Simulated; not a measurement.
CH₆BGeNS, relaxed with RKS PBE-D4/def2-SVP from a rough embedded geometry. The force threshold is 0.03 eV/Å; the program also tests the step.

Charge 0, multiplicity 1. The bonds changed during the relaxation, so this is another structure than the one it started from.

Start:

```xyz
11

B    -1.193   -1.182    0.656
C     0.000   -0.781   -0.201
N     0.819   -1.666   -0.543
Ge    0.337    1.017   -0.734
S     1.346    2.129    0.919
H    -1.361   -2.280    1.074
H    -1.938   -0.340    1.069
H     1.691   -1.484   -1.149
H    -1.109    1.687   -0.941
H     1.114    1.093   -2.003
H     0.296    1.807    1.854
```

| step | energy (eV) | largest force (eV/Å) | largest move (Å) |
| --- | --- | --- | --- |
| 1 | -70622.4270 | 4.204 | 0.000 |
| 2 | -70622.8360 | 0.949 | 0.157 |
| 3 | -70622.9279 | 0.960 | 0.145 |
| 4 (rejected) | -70622.9055 | 1.005 | 0.112 |
| 5 | -70622.9895 | 0.198 | 0.054 |
| 6 | -70623.0010 | 0.213 | 0.100 |
| 7 | -70623.0139 | 0.143 | 0.143 |
| 8 | -70623.0190 | 0.184 | 0.141 |
| 9 | -70623.0236 | 0.181 | 0.050 |
| 10 | -70623.0305 | 0.155 | 0.200 |
| 11 | -70623.0376 | 0.190 | 0.200 |
| 14 | -70623.0495 | 0.095 | 0.120 |
| 17 | -70623.0556 | 0.223 | 0.097 |
| 20 | -70623.0992 | 0.509 | 0.198 |
| 23 | -70623.3339 | 1.062 | 0.192 |
| 26 | -70623.9627 | 0.664 | 0.195 |
| 29 | -70624.0620 | 0.948 | 0.200 |
| 32 | -70624.1192 | 0.371 | 0.195 |
| 35 | -70624.1338 | 0.257 | 0.097 |
| 38 | -70624.1470 | 0.175 | 0.022 |
| 41 | -70624.1597 | 0.184 | 0.200 |
| 44 | -70624.1810 | 0.541 | 0.041 |
| 47 | -70624.2082 | 0.264 | 0.164 |
| 50 | -70624.2120 | 0.058 | 0.015 |
| 53 | -70624.2125 | 0.027 | 0.008 |

End:

```xyz
11

B    -1.130   -1.046    0.026
C     0.294   -1.497    0.183
N     1.481   -1.639    0.314
Ge   -0.520    0.966   -0.474
S     1.672    1.500   -0.009
H    -1.715   -1.437   -0.972
H    -1.748   -0.993    1.079
H     2.110   -0.793    0.242
H    -1.356    2.034    0.285
H    -0.551    1.245   -2.002
H     1.462    1.661    1.328
```

Run time 79 s (4 threads of an Arm Neoverse V2 on a shared host); peak host memory 0.19 GiB.
